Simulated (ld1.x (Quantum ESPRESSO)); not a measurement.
**plutonium: excitation energies, all-electron against RRKJ**

ld1.x (Quantum ESPRESSO) 7.5 input, shortened:

```
&input
   title='Pu', zed=94., rel=1, dft='PZ', iswitch=3,
   config='[Rn] 5f6 6d0.5 7s1.5 7p0'
 /
 &inputp
   pseudotype=2, tm=.false., rho0=0.005, lloc=-1, rcloc=1.85,
   nlcc=.true., new_core_ps=.true., rcore=1.25
 /
4
6S  1  0   2.00   0.00  1.65  1.65  0.0
6P  2  1   6.00   0.00  2.60  2.60  0.0
6D  3  2   0.50   0.00  3.75  3.75  0.0
5F  4  3   6.00   0.00  1.80  1.80  0.0
 &test
   configts(1)='5f6 6s2 6p6 6d0.5 7s1.5 7p0'
 /
```

Occupied shells without a wave of their own: 7s. They enter only through the test configuration that unscreens the potential, and ld1.x also counts them in the model core charge.

Energies are relative to the spin-unpolarised reference configuration 5f6 6s2 6p6 6d0.5 7s1.5 7p0; without spin polarisation the order of configurations can differ from experiment. Spin-polarised rows fill each open shell by Hund’s rule, majority spin first.

ld1.x takes every shell without a wave as core, so the model core holds the 7s electrons as well and exchange and correlation see them twice. This cancels in the reference configuration, but the file is broken for other ones, and its errors say nothing about a proper core correction.

```tsv
valence configuration	charge	ΔE all-electron (eV)	error AE − PS (meV)
5f6 6s2 6p6 6d0 7s2 7p0	0	-1.286	+52
5f6 6s2 6p6 6d0 7s1 7p0	+1	5.290	-160
5f6 6s2 6p6 6d0 7s0 7p0	+2	17.273	-753
5f5 6s2 6p6 6d1 7s1 7p0	+1	7.672	-60
5f6 6s2 6p6 6d0 7s1.5 7p0	+0.5	1.353	-19
5f5 6s2 6p6 6d0 7s2 7p0	+1	6.048	+242
5f6 6s2 6p6 6d1 7s0 7p0	+1	7.522	-346
5f6 6s2 6p6 6d0.5 7s1.5 7p0 (spin-polarised)	0	-4.384	+611
5f6 6s2 6p6 6d0 7s2 7p0 (spin-polarised)	0	-5.336	+679
```

Timing: the calculation behind this took 3.9 s (wall time) on one thread (processor not recorded).
